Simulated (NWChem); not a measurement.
```tsv
	SMILES	formula	geometry optimised at
A	C1COC1	C3H6O	PBE0/def2-SVP
B	CB(O)CO	C2H7BO2	B3LYP/6-31G* (spherical d)
C	C=CC=C(F)F	C4H4F2	PBE0/def2-SVP
D	OB(O)CC	C2H7BO2	B3LYP/6-31G* (spherical d)
```

Rank by dipole moment, lowest first, as NWChem gives it at LDA (Slater exchange, VWN5)/def2-SVP. Flexible species stand in one conformer each, which need not be the lowest.

C (0.58 D), D (1.53 D), A (1.84 D), B (3.56 D)
